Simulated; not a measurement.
Species: U XXXII. Configuration: [Kr] 4d10 4f14 5s1. Calculated with a radial shooting solver on a logarithmic mesh with Libxc functionals: non-relativistic Kohn-Sham, LB94 model potential, spin-polarised, spherical densities, point nucleus; open shells are filled with parallel spins first (spin-orbit coupling, left out, can overturn this in heavy ions); relativity is left out, which matters for an element this heavy.

X-ray form factor f0, the Fourier transform of the density (f0(0) = 61):

| sin(theta)/lambda (1/angstrom) | f0 (electrons) |
|---|---|
| 0.05 | 60.900 |
| 0.1 | 60.600 |
| 0.15 | 60.105 |
| 0.2 | 59.424 |
| 0.25 | 58.566 |
| 0.3 | 57.545 |
| 0.4 | 55.072 |
| 0.5 | 52.141 |
| 0.6 | 48.897 |
| 0.8 | 42.021 |
| 1 | 35.383 |
| 1.25 | 28.292 |
| 1.5 | 22.914 |
| 2 | 16.574 |

Cost: the calculation behind this needed 0.19 s of wall time on one thread (processor not recorded).
